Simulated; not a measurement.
Task: These are the eigenvalues of the occupied orbitals of an atom or ion with whole-number occupations (hartree). Method: scalar-relativistic Kohn-Sham, PBEsol, spin-polarised, spherical densities, finite nucleus; Fermi nuclear charge, rms radius of each element as measured or else 0.836 A^(1/3) + 0.57 fm; computed with a radial shooting solver on a logarithmic mesh with Libxc functionals.

1s up: -4765.731
1s down: -4765.652
2s up: -1027.699
2s down: -1027.650
2p up: -872.6166
2p down: -872.5709
3s up: -369.5721
3s down: -369.4933
3p up: -326.2105
3p down: -326.1232
3d up: -292.1534
3d down: -292.0777
4s up: -185.0220

Which element is it, and in what charge state? The configuration may be excited. Open shells, if any, are filled with parallel spins first.

Result: Z = 95, americium, charge +66: Am66+ in [Ar] 3d10 4s1. The list shows which subshells hold electrons but not how many an open one holds; the 1s level, -4765.7 hartree, gives Z - s = 97.6 by -(Z - s)^2/2, which with screening and relativity narrows Z to a few neighbours, and the depths of the outer levels then fix element, charge and occupations together.

Time and hardware: the calculation behind this needed 0.16 s of wall time on one thread (processor not recorded).
